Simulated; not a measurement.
Reactions of C2H7NO2Si (`C[SiH](O)C(N)=O`).

Isolated molecules relaxed with PBE0-D4/def2-TZVP; ΔE leaves out vibrations. CCSD(T)/CBS adds triple-zeta CCSD(T) − MP2 to the extrapolated MP2 energy (def2 sets, frozen cores). This one scheme is used for every species. def2 core potentials past Kr. For I outer-core shells are correlated without core-valence functions, which leaves a few kJ/mol of doubt a bond. Each species was taken in one conformer, which may not be the lowest.

(1) Order these by ΔE at CCSD(T)/CBS, lowest first. (An estimate is asked.)
A. `C[SiH](O)C(N)=O` + `O[SiH](F)F` → `C[SiH](O)[Si](O)(F)F` + `NC=O`
B. `C[SiH](O)C(N)=O` + `O=CCS` → `C[SiH2]C(N)=O` + `O=CC(O)S`
C. `C[SiH](O)C(N)=O` + `N[SiH3]` → `NC(=O)N[SiH3]` + `C[SiH2]O`
D. `C[SiH](O)C(N)=O` + `CCI` → `C[SiH](O)I` + `CCC(N)=O`
E. `C[SiH](O)C(N)=O` + `CCF` → `C[SiH](O)CF` + `CC(N)=O`
F. `C[SiH](O)C(N)=O` + H₂S → `NC(=O)S` + `C[SiH2]O`

Largest T1 diagnostic: 0.016, for `NC=O`.

Answers

(1) D (-124.0 kJ/mol), C (-15.3 kJ/mol), E (+3.8 kJ/mol), A (+15.9 kJ/mol), F (+27.7 kJ/mol), B (+168.8 kJ/mol).

Wall-clock times of runs on species here: PBE0-D4/def2-TZVP vibrational analysis (14 runs), 2.9 s to 3 min each. They ran on 2 to 4 threads of various AMD EPYC, Arm Neoverse and Intel Xeon processors (where recorded). Some shared hosts; development build.
